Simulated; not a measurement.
Reactions of `C[CH2][Ge][OH]`.

Calculated with an electronic-structure code (gas phase, PBE0-D4/def2-TZVP geometries, no zero-point term in ΔE). CCSD(T)/CBS adds triple-zeta CCSD(T) − MP2 to the extrapolated MP2 energy (def2 sets, frozen cores). This one scheme is used for every species. DFT in def2-TZVPP. Elements past krypton have def2 core potentials. For Ge, In outer-core shells are correlated without core-valence functions, which leaves a few kJ/mol of doubt a bond. Scalar relativity is left out up to krypton. One conformer a species, not always the lowest.

```json
{"reaction": "`C[CH2][Ge][OH]` + `SC1C=N1` → `CC1(S)C=N1` + `[CH3][Ge][OH]`", "B2PLYP (eV)": "-0.23", "ωB97X-V (eV)": "-0.23", "CCSD(T)/CBS(def2) (eV)": "-0.24"}
{"reaction": "`C[CH2][Ge][OH]` + H–F → `C[CH2][Ge][F]` + H₂O", "B2PLYP (eV)": "-0.30", "ωB97X-V (eV)": "-0.32", "CCSD(T)/CBS(def2) (eV)": "-0.25"}
{"reaction": "`C[CH2][Ge][OH]` + `CC(C)[O][InH][NH2]` → `CC(C)[O][Ge][OH]` + `C[CH2][InH][NH2]`", "B2PLYP (eV)": "-0.66", "ωB97X-V (eV)": "-0.65", "CCSD(T)/CBS(def2) (eV)": "-0.61"}
{"reaction": "`C[CH2][Ge][OH]` + H₂ → `[CH3][Ge][OH]` + CH₄", "B2PLYP (eV)": "-0.88", "ωB97X-V (eV)": "-0.82", "CCSD(T)/CBS(def2) (eV)": "-0.79"}
{"reaction": "`C[CH2][Ge][OH]` + `OB(S)Cl` → `[OH][Ge][Cl]` + `CCB(O)S`", "B2PLYP (eV)": "-0.84", "ωB97X-V (eV)": "-0.83", "CCSD(T)/CBS(def2) (eV)": "-0.78"}
{"reaction": "`C[CH2][Ge][OH]` + CH₃OH → `C[CH2][Ge][O]C` + H₂O", "B2PLYP (eV)": "-0.05", "ωB97X-V (eV)": "-0.04", "CCSD(T)/CBS(def2) (eV)": "-0.09"}
{"reaction": "`C[CH2][Ge][OH]` + CH₃SH → `C[S][Ge][OH]` + ethane", "B2PLYP (eV)": "-1.37", "ωB97X-V (eV)": "-1.29", "CCSD(T)/CBS(def2) (eV)": "-1.30"}
{"reaction": "`C[CH2][Ge][OH]` + HCl → `[OH][Ge][Cl]` + ethane", "B2PLYP (eV)": "-1.77", "ωB97X-V (eV)": "-1.72", "CCSD(T)/CBS(def2) (eV)": "-1.64"}
{"reaction": "`C[CH2][Ge][OH]` + `BO` → `BOCC` + `[OH][GeH]`", "B2PLYP (eV)": "0.64", "ωB97X-V (eV)": "0.61", "CCSD(T)/CBS(def2) (eV)": "0.73"}
{"reaction": "`C[CH2][Ge][OH]` + `[OH][InH][OH]` → `[OH][Ge][OH]` + `C[CH2][InH][OH]`", "B2PLYP (eV)": "-0.58", "ωB97X-V (eV)": "-0.56", "CCSD(T)/CBS(def2) (eV)": "-0.51"}
```

Largest T1 diagnostic: 0.017, for `[OH][InH][OH]`.

Wall times of runs on species here (2 to 16 atoms): PBE0-D4/def2-TZVPP single point (27 runs), 0.05 to 7.5 s each on 2 to 4 threads, plus one NVIDIA H100 GPU for 3 of the runs; PBE0-D4/def2-TZVP vibrational analysis (24 runs), 0.15 s to 3 min each on 2 to 4 threads, plus one NVIDIA H100 GPU for 2 of the runs. They ran on various AMD EPYC, Arm Neoverse and Intel Xeon processors (where recorded). Some hosts and some GPUs were shared, so the times are rough. The program was a development build.
